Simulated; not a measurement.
Relaxation of C11H10O3Ti⁺, that is TiCp2(CO3) with one electron fewer with UKS r2SCAN-D4/def2-SVP.

```sh
$ dft run in.yaml --threads 2 --pin off --events-out ev --progress --plain --max-ram 32768MiB --backend cuda --devices 0, --max-vram 18GiB
```

```yaml
crystal:
  periodic: [false, false, false]
  atoms:
    - {symbol: Ti, position_ang: [0.275089, 0.002113, 0.003240]}
    - {symbol: C, position_ang: [-1.650954, 0.176612, 1.440006]}
    - {symbol: C, position_ang: [-0.728518, 1.180718, 1.824471]}
    - {symbol: C, position_ang: [0.437428, 0.537068, 2.326282]}
    - {symbol: C, position_ang: [0.246957, -0.858189, 2.223351]}
    - {symbol: C, position_ang: [-1.038481, -1.086924, 1.654141]}
    - {symbol: H, position_ang: [-2.643986, 0.344500, 1.023636]}
    - {symbol: H, position_ang: [-0.875590, 2.259182, 1.741435]}
    - {symbol: H, position_ang: [1.347439, 1.038223, 2.653338]}
    - {symbol: H, position_ang: [0.985637, -1.622882, 2.460297]}
    - {symbol: H, position_ang: [-1.478105, -2.061444, 1.434544]}
    - {symbol: C, position_ang: [-1.483740, -0.609510, -1.483780]}
    - {symbol: C, position_ang: [-0.294059, -1.180705, -1.998441]}
    - {symbol: C, position_ang: [0.574117, -0.124319, -2.375602]}
    - {symbol: C, position_ang: [-0.071059, 1.100689, -2.088279]}
    - {symbol: C, position_ang: [-1.342592, 0.807704, -1.527442]}
    - {symbol: H, position_ang: [-2.346821, -1.158599, -1.107635]}
    - {symbol: H, position_ang: [-0.054561, -2.243961, -2.044998]}
    - {symbol: H, position_ang: [1.594880, -0.239052, -2.740412]}
    - {symbol: H, position_ang: [0.368410, 2.091477, -2.205943]}
    - {symbol: H, position_ang: [-2.080711, 1.539235, -1.197761]}
    - {symbol: O, position_ang: [1.858430, 1.110480, 0.024644]}
    - {symbol: C, position_ang: [2.657555, 0.028018, -0.003189]}
    - {symbol: O, position_ang: [3.861257, 0.041050, -0.009503]}
    - {symbol: O, position_ang: [1.881977, -1.071494, -0.026377]}
basis:
  gaussian: {orbitals: def2-SVP}
total_charge: 1
magnetization: {spin_polarized: true, initial_magnetization: 1}
hamiltonian: {xc: r2scan, dispersion: d4}
scf: {lower_state_search: "off"}
output: {orbitals: {seedname: orbitals}}
relax: {f_tol: 0.03, max_steps: 70}
```

It took 31 s on 2 threads of AMD EPYC 7R13 on a shared host and a share (18 GiB) of an NVIDIA H100 80GB HBM3, peak host memory 1 GiB.

Positions (Å) and forces (eV/Å) at steps 1, 2, 3, 4, 5, 6, 7 of 7:

```xyz
25
step=1 energy=-40796.0223 eV
Ti    0.275    0.002    0.003    0.476    0.011   -0.019
C    -1.651    0.177    1.440   -0.129    0.299   -0.204
C    -0.729    1.181    1.824    0.217    0.258   -0.105
C     0.437    0.537    2.326   -0.054    0.971   -0.243
C     0.247   -0.858    2.223   -0.447   -1.026   -0.480
C    -1.038   -1.087    1.654    0.525   -0.500    0.087
H    -2.644    0.344    1.024   -0.090    0.006    0.142
H    -0.876    2.259    1.741   -0.009    0.014    0.043
H     1.347    1.038    2.653    0.002    0.050    0.170
H     0.986   -1.623    2.460   -0.008   -0.062    0.123
H    -1.478   -2.061    1.435   -0.011   -0.023    0.062
C    -1.484   -0.610   -1.484    0.165   -0.725    0.013
C    -0.294   -1.181   -1.998   -0.311   -0.356    0.384
C     0.574   -0.124   -2.376    0.347   -0.307    0.080
C    -0.071    1.101   -2.088   -0.549    0.616    0.523
C    -1.343    0.808   -1.527    0.376    0.767   -0.089
H    -2.347   -1.159   -1.108   -0.079   -0.028   -0.117
H    -0.055   -2.244   -2.045   -0.017   -0.032   -0.050
H     1.595   -0.239   -2.740    0.004   -0.017   -0.192
H     0.368    2.091   -2.206   -0.018    0.046   -0.071
H    -2.081    1.539   -1.198   -0.052    0.037   -0.096
O     1.858    1.110    0.025   -0.079   -0.024    0.033
C     2.658    0.028   -0.003   -0.179   -0.009   -0.002
O     3.861    0.041   -0.010   -0.002    0.003    0.005
O     1.882   -1.071   -0.026   -0.078    0.031    0.004
25
step=2 energy=-40796.0957 eV
Ti    0.317    0.004    0.001    0.434    0.007   -0.002
C    -1.636    0.175    1.400   -0.242    0.147   -0.034
C    -0.713    1.188    1.772    0.048   -0.032    0.203
C     0.440    0.544    2.297    0.051    0.511    0.085
C     0.255   -0.868    2.185   -0.223   -0.481    0.007
C    -1.021   -1.098    1.609    0.199   -0.136    0.238
H    -2.668    0.340    1.073    0.152   -0.023   -0.043
H    -0.880    2.267    1.731    0.025   -0.044   -0.052
H     1.313    1.050    2.726   -0.096   -0.094   -0.134
H     0.964   -1.638    2.504   -0.033    0.097   -0.092
H    -1.480   -2.075    1.439    0.037    0.054   -0.054
C    -1.483   -0.612   -1.451   -0.054   -0.339   -0.092
C    -0.292   -1.190   -1.947   -0.223   -0.017   -0.080
C     0.568   -0.128   -2.350    0.308   -0.171   -0.149
C    -0.067    1.110   -2.042   -0.326    0.187   -0.015
C    -1.338    0.818   -1.495    0.093    0.326   -0.165
H    -2.383   -1.158   -1.154    0.108    0.067    0.051
H    -0.075   -2.257   -2.039    0.019    0.048    0.051
H     1.551   -0.247   -2.824   -0.139    0.024    0.155
H     0.351    2.104   -2.218    0.014   -0.064    0.056
H    -2.106    1.553   -1.235    0.075   -0.067    0.054
O     1.891    1.114    0.037   -0.133   -0.015    0.014
C     2.688    0.030    0.004    0.151   -0.006    0.027
O     3.892    0.044    0.003   -0.116    0.001   -0.005
O     1.915   -1.071   -0.025   -0.128    0.021   -0.024
25
step=3 energy=-40796.1167 eV
Ti    0.318    0.004    0.001    0.299    0.006    0.000
C    -1.638    0.174    1.398   -0.134    0.083   -0.044
C    -0.719    1.188    1.779    0.053   -0.047    0.071
C     0.437    0.547    2.297    0.012    0.279    0.017
C     0.250   -0.871    2.187   -0.127   -0.254   -0.049
C    -1.022   -1.100    1.614    0.137   -0.058    0.101
H    -2.657    0.338    1.038    0.065   -0.016    0.022
H    -0.878    2.267    1.716    0.003   -0.022   -0.007
H     1.319    1.052    2.698   -0.048   -0.049   -0.029
H     0.970   -1.638    2.482   -0.015    0.052   -0.011
H    -1.471   -2.077    1.420    0.005    0.031   -0.007
C    -1.488   -0.612   -1.453   -0.021   -0.192   -0.023
C    -0.303   -1.191   -1.953   -0.102    0.018    0.011
C     0.565   -0.131   -2.349    0.158   -0.096   -0.063
C    -0.075    1.111   -2.048   -0.164    0.081    0.058
C    -1.342    0.821   -1.499    0.069    0.181   -0.071
H    -2.377   -1.156   -1.126    0.038    0.040   -0.008
H    -0.078   -2.258   -2.024    0.006    0.022    0.001
H     1.558   -0.250   -2.793   -0.070    0.012    0.039
H     0.354    2.104   -2.203    0.007   -0.033   -0.001
H    -2.097    1.556   -1.211    0.022   -0.040   -0.001
O     1.888    1.115    0.041   -0.135   -0.011    0.015
C     2.686    0.031    0.009    0.169   -0.002   -0.035
O     3.889    0.045    0.008   -0.096    0.000    0.014
O     1.913   -1.070   -0.029   -0.131    0.014   -0.002
25
step=4 energy=-40796.1211 eV
Ti    0.324    0.005    0.001    0.151    0.005    0.015
C    -1.639    0.173    1.399   -0.053    0.017   -0.023
C    -0.721    1.187    1.783    0.022   -0.023    0.010
C     0.435    0.550    2.298    0.002    0.069    0.007
C     0.249   -0.874    2.188   -0.024   -0.057   -0.018
C    -1.020   -1.103    1.618    0.032   -0.007    0.013
H    -2.655    0.335    1.036    0.012   -0.007    0.013
H    -0.880    2.265    1.716   -0.006   -0.005    0.004
H     1.318    1.054    2.695   -0.006   -0.020    0.004
H     0.973   -1.637    2.478    0.004    0.021    0.010
H    -1.466   -2.079    1.417   -0.009    0.011    0.002
C    -1.490   -0.611   -1.455   -0.020   -0.044    0.001
C    -0.308   -1.192   -1.955   -0.014    0.019    0.013
C     0.565   -0.135   -2.347    0.035   -0.028   -0.022
C    -0.076    1.112   -2.050   -0.028    0.009    0.026
C    -1.341    0.826   -1.504    0.012    0.041   -0.008
H    -2.379   -1.151   -1.124    0.002    0.018   -0.008
H    -0.084   -2.258   -2.021    0.003    0.005   -0.008
H     1.559   -0.256   -2.785   -0.016    0.004    0.000
H     0.358    2.102   -2.202    0.008   -0.012   -0.012
H    -2.094    1.560   -1.212   -0.004   -0.017   -0.003
O     1.886    1.116    0.046   -0.114    0.003   -0.028
C     2.686    0.034    0.004    0.201    0.000    0.064
O     3.888    0.048    0.008   -0.082    0.001   -0.019
O     1.913   -1.069   -0.032   -0.109   -0.002   -0.032
25
step=5 energy=-40796.1213 eV
Ti    0.327    0.006    0.005    0.131    0.005   -0.121
C    -1.637    0.174    1.399   -0.061    0.018   -0.038
C    -0.719    1.186    1.784    0.013   -0.014    0.048
C     0.436    0.548    2.300    0.016    0.083    0.009
C     0.249   -0.875    2.187   -0.030   -0.072   -0.012
C    -1.020   -1.103    1.615    0.025   -0.017    0.045
H    -2.653    0.337    1.035    0.012   -0.008    0.017
H    -0.879    2.265    1.721    0.000   -0.007   -0.006
H     1.321    1.051    2.695   -0.013   -0.025    0.007
H     0.971   -1.641    2.477    0.005    0.028    0.004
H    -1.467   -2.078    1.414   -0.005    0.012   -0.001
C    -1.492   -0.611   -1.453   -0.003   -0.072   -0.009
C    -0.309   -1.194   -1.953   -0.036    0.020    0.020
C     0.564   -0.137   -2.348    0.049   -0.034   -0.005
C    -0.076    1.110   -2.052   -0.062    0.011    0.043
C    -1.341    0.825   -1.503    0.031    0.065   -0.020
H    -2.382   -1.150   -1.123    0.009    0.019   -0.006
H    -0.087   -2.260   -2.024    0.004    0.010    0.005
H     1.559   -0.259   -2.782   -0.024    0.000   -0.014
H     0.357    2.099   -2.209    0.010   -0.006   -0.002
H    -2.095    1.560   -1.214    0.004   -0.017   -0.001
O     1.882    1.122    0.039   -0.022   -0.106    0.008
C     2.689    0.038    0.006    0.017    0.002    0.046
O     3.888    0.054    0.024   -0.038    0.006   -0.027
O     1.913   -1.067   -0.039   -0.033    0.100    0.010
25
step=6 energy=-40796.1226 eV
Ti    0.334    0.006    0.001   -0.005    0.001   -0.035
C    -1.637    0.171    1.396    0.005   -0.012    0.010
C    -0.722    1.185    1.786   -0.002    0.005   -0.008
C     0.434    0.550    2.300   -0.011   -0.027    0.003
C     0.250   -0.876    2.187    0.010    0.025    0.007
C    -1.017   -1.105    1.617   -0.015    0.005   -0.015
H    -2.653    0.331    1.035   -0.010   -0.001    0.001
H    -0.883    2.262    1.721   -0.004    0.003    0.001
H     1.316    1.053    2.700    0.011   -0.003    0.010
H     0.975   -1.637    2.479    0.010    0.003    0.008
H    -1.463   -2.080    1.415   -0.007   -0.001   -0.001
C    -1.493   -0.609   -1.454   -0.008    0.027    0.008
C    -0.314   -1.194   -1.953    0.019    0.006   -0.002
C     0.563   -0.140   -2.350   -0.022    0.006    0.008
C    -0.075    1.110   -2.052    0.023   -0.018   -0.005
C    -1.339    0.829   -1.504   -0.012   -0.022    0.010
H    -2.384   -1.144   -1.123   -0.009    0.002    0.000
H    -0.093   -2.260   -2.021    0.001   -0.003   -0.003
H     1.553   -0.265   -2.791    0.009   -0.001   -0.009
H     0.363    2.097   -2.210    0.006    0.002   -0.005
H    -2.090    1.565   -1.214   -0.008   -0.001    0.002
O     1.883    1.121    0.042   -0.035    0.000    0.050
C     2.690    0.039    0.013    0.073    0.006   -0.119
O     3.889    0.056    0.020    0.017    0.001    0.034
O     1.914   -1.064   -0.040   -0.035   -0.004    0.051
25
step=7 energy=-40796.1235 eV
Ti    0.336    0.008    0.001   -0.011   -0.003    0.004
C    -1.639    0.164    1.396    0.012   -0.005    0.002
C    -0.726    1.180    1.787   -0.002    0.005    0.002
C     0.431    0.548    2.303    0.000    0.006    0.002
C     0.251   -0.878    2.187   -0.003   -0.005   -0.003
C    -1.015   -1.110    1.614   -0.004    0.003   -0.004
H    -2.656    0.324    1.036    0.001   -0.003    0.000
H    -0.891    2.258    1.725   -0.001    0.001    0.000
H     1.312    1.049    2.706   -0.003    0.002    0.002
H     0.978   -1.636    2.482    0.000   -0.001   -0.004
H    -1.459   -2.086    1.409   -0.004   -0.002    0.003
C    -1.496   -0.601   -1.451    0.003    0.006   -0.004
C    -0.320   -1.195   -1.948   -0.001   -0.007    0.001
C     0.562   -0.149   -2.350   -0.006    0.002   -0.002
C    -0.067    1.106   -2.055    0.002    0.004    0.000
C    -1.333    0.835   -1.506   -0.001   -0.006    0.001
H    -2.392   -1.129   -1.121    0.001    0.000    0.002
H    -0.105   -2.263   -2.013   -0.003   -0.004   -0.002
H     1.551   -0.280   -2.794    0.002   -0.004    0.002
H     0.377    2.089   -2.218   -0.001    0.003   -0.001
H    -2.081    1.575   -1.216    0.001    0.004    0.000
O     1.881    1.128    0.047   -0.006   -0.003    0.000
C     2.693    0.049    0.007    0.022    0.000    0.002
O     3.892    0.070    0.012    0.001   -0.001   -0.002
O     1.919   -1.057   -0.039    0.001    0.008   -0.001
```
